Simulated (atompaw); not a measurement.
## O (Z = 8): PAW (atompaw) pseudisation with LDA (PW92), scalar-relativistic reference atom.

oxygen, PAW, made with atompaw 4.2.0.5 (LDA (PW92), scalar-relativistic). Core [He], reference 2s1.75 2p4.25. Waves: 2s (bound): rc 0.95 bohr; 2s channel at 0.55 Ry: rc 1.25 bohr; 2p (bound): rc 1.25 bohr; 2p channel at 3 Ry: rc 1.25 bohr; 3d channel at 0.5 Ry: rc 1.25 bohr; 3d channel at 3 Ry: rc 1.25 bohr. Local part: bessel scheme, radius 0.95 bohr. Core correction: smooth core density matched at 0.95 bohr. Augmentation charge: sinc compensation charge, radius 1.10 bohr; PAW radius 1.25 bohr; waves and projectors: custom rrkj gramschmidtortho.

All-electron outer shells of the reference configuration (LDA (PW92), scalar-relativistic, ld1.x):

| shell | level (eV) | outermost node (bohr) | outermost maximum (bohr) |
| --- | --- | --- | --- |
| 1s | -511.02 | – | 0.13 |
| 2s | -23.87 | 0.28 | 0.88 |
| 2p | -9.30 | – | 0.82 |

(1) Estimate the cutoffs (Ry, on a coarse ladder) from which the occupation-weighted sum of valence levels, in a spherical-Bessel basis at the reference potential, stays within 10 and 1 mRy of its value at 400 Ry.

(2) Does the potential have ghost states?

(3) Is the overlap operator S = 1 + Σ q|β⟩⟨β| positive definite (Bessel basis up to 400 Ry)?

(4) Which valence shell sets the plane-wave cutoff?

## Answers

(1) 45 Ry and 80 Ry.

(2) No extra level below or beside the all-electron valence levels (s, p, d, f tested).

(3) Yes: its lowest eigenvalue is 0.37 (s channel).

(4) 2p: its level needs 50 Ry to come within 1 mRy, against 21 Ry for 2s.

Cost: the atompaw run behind this needed 1.7 s of wall time on one thread (processor not recorded).
